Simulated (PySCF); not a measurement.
# Spectroscopy problems

- shieldings: GIAO PBE0/pcSseg-1
- structure optimised with GFN2-xTB
- run in PySCF 2.14.0 with density-fitted response routines
- fast rotation and ring inversion assumed for equivalent nuclei, no solvent, one conformer, no relativistic terms

δ = σ(ref) − σ, references computed at the same level: TMS for 1H (σ = 31.72 ppm) and 13C (σ = 186.93 ppm). Splittings of carbon signals by F and P are missing where no couplings were computed. Where no couplings were computed, multiplicities follow the n + 1 count of equivalent neighbours, and m marks all less simple cases (inequivalent or close neighbours, rings, F or P nearby). Shifts are as computed. Against solution values, carbons near 30 ppm lie about +3 ppm off and those near 130 ppm about +5 ppm. Of 1211 compounds with measured shifts, 218 miss one by over three times the rms of a fit or turn the order of signals round; such compounds aren't used in these exercises.

Task: C$_{7}$H$_{10}$O. 1H NMR (400 MHz, computed): δ 6.15 (m, 1H), 6.11 (m, 1H), 4.52 (t, 1H), 3.66 (s, 3H), 2.34 (m, 2H), 2.17 (m, 2H). 13C{1H} NMR (computed): δ 162.6 (C), 136.3 (CH), 132.4 (CH), 94.9 (CH), 55.1 (CH3), 26.6 (CH2), 25.3 (CH2). Give a structure.

Result: `COC1=CCCC=C1`. Rings plus π bonds: 3 (1 ring in the answer). 7 carbon signals for 7 carbons: no two carbons are equivalent. Carbon types of the structure: 1 × C, 3 × CH, 2 × CH2, 1 × CH3, which accounts for all hydrogens. δC 162.6: alkene carbon bearing oxygen; an sp2 carbon further deshielded by the attached heteroatom. δC 136.3, 132.4: alkene CH; as expected for a trigonal carbon in a double bond. δC 94.9: β carbon of an enol-ether or enamine type C=C; the O or N lone pair pushes π density onto this β carbon and shields it. δH 3.66: hydrogen on a methyl carbon bonded to O; its carbon carries O, which withdraws density.

The shifts were computed for this structure.

Task: C$_{8}$H$_{7}$FO. 1H NMR (400 MHz, computed): δ 10.20 (s, 1H), 8.29 (d, 2H), 7.77 (m, 2H), 6.01 (m, 2H). 13C{1H} NMR (computed): δ 195.3 (CH), 151.8 (C), 139.9 (C), 137.2 (CH), 128.4 (CH), 86.7 (CH2). Identify the compound.

Result: `C1=CC(CF)=CC=C1C=O`. Rings plus π bonds: 5 (1 ring in the answer). 6 carbon signals for 8 carbons: some carbons are equivalent by symmetry or fast rotation. Carbon types of the structure: 2 × C, 5 × CH, 1 × CH2, which accounts for all hydrogens. δC 195.3: aldehyde carbonyl carbon; the double bond to the heteroatom, with no lone-pair donor beside it, deshields it most. δC 137.2, 128.4: aromatic CH; the aromatic region. δC 86.7: sp3 CH2 bonded to F, on an aromatic ring; deshielded by the electronegative neighbour. δH 10.20: hydrogen on an aldehyde carbonyl carbon; deshielded by the polar, anisotropic C=O bond.

The shifts were computed for this structure.

Task: C$_{7}$H$_{8}$O$_{2}$Si. 1H NMR (400 MHz, computed): δ 9.91 (s, 1H), 7.94 (m, 1H), 7.23 (m, 1H), 7.02 (m, 1H), 7.02 (m, 1H), 6.77 (m, 1H), 5.04 (s, 2H). 13C{1H} NMR (computed): δ 202.6, 157.0, 155.9, 155.8, 154.1, 131.1, 117.3. Identify the compound.

Result: `C=C(C=O)[SiH2]c1ccco1`. Rings plus π bonds: 5 (1 ring in the answer). 7 carbon signals for 7 carbons: no two carbons are equivalent. Carbon types of the structure: 2 × C, 4 × CH, 1 × CH2, leaving 2 H on heteroatoms. δC 202.6: aldehyde carbonyl carbon; low-lying n→π* states of the double bond to the heteroatom give a large paramagnetic term (-259 ppm). δC 157.0: β carbon of a C=C–C=O unit; conjugation with the carbonyl draws π density from the β position. δC 131.1, 117.3: aromatic CH. δH 9.91: hydrogen on an aldehyde carbonyl carbon; deshielded by the polar, anisotropic C=O bond.

The shifts were computed for this structure.

Task: C$_{7}$H$_{10}$O. 1H NMR (500 MHz, computed): δ 5.92 (t, 1H), 5.33 (br s, 1H), 5.20 (m, 2H), 5.16 (s, 2H), 4.92 (br s, 1H), 2.10 (s, 3H). 13C{1H} NMR (computed): δ 147.2, 144.0, 131.5, 120.1, 83.2, 81.0, 24.0. Identify the compound.

Result: SMILES C=C(C)C1=CCOC1. Rings plus π bonds: 3 (1 ring in the answer). 7 carbon signals for 7 carbons: no two carbons are equivalent. Carbon types of the structure: 2 × C, 1 × CH, 3 × CH2, 1 × CH3, which accounts for all hydrogens. δC 147.2, 144.0: fully substituted alkene carbon; as expected for a trigonal carbon in a double bond. δC 131.5: alkene CH; the olefinic region. δC 120.1: terminal =CH2 carbon; the olefinic region. δC 83.2, 81.0: allylic sp3 CH2 bonded to O; pulled downfield by the heteroatom.

This is the structure that produced the data.

Timing: 4 timed runs behind this (PBE0/pcSseg-1 NMR shielding; inputs of 17 to 18 atoms) took 25 to 53 s of wall time each, on one thread of various Arm Neoverse and Intel Xeon processors (where recorded). Some hosts were shared with other jobs, which can slow a run.
